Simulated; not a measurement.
C2HN, SMILES `[C-]#[N+][CH]` (charge 0, multiplicity 1).

Cartesian coordinates (Å):
```xyz
4

C      1.6585    -0.1331    -0.1550
N      0.4874     0.0688    -0.0180
C     -0.7408     0.4661     0.1735
H     -1.4051    -0.4018    -0.0004
```
Charge 0, multiplicity 1.

Frozen-core energies in cc-pVDZ from the program at a geometry from PBE0-D3(BJ)/def2-TZVP; the HF reference has <S^2> = 0.00 and the T1 diagnostic is 0.019.

```tsv
level	energy (Ha)
HF	-130.61779
MP2	-130.98558
CCSD	-131.01409
CCSD(T)	-131.03176
```

Q: Estimate the energies of CCSDT and CCSDT(Q), and give each level's difference from CCSDT(Q).

A: 
```
level     energy (Ha)  difference from CCSDT(Q) (mHa)
--------  -----------  ------------------------------
MP2        -130.98558                           48.88
CCSD       -131.01409                           20.38
CCSD(T)    -131.03176                            2.71
CCSDT      -131.03285                            1.61
CCSDT(Q)   -131.03446                            0.00
```
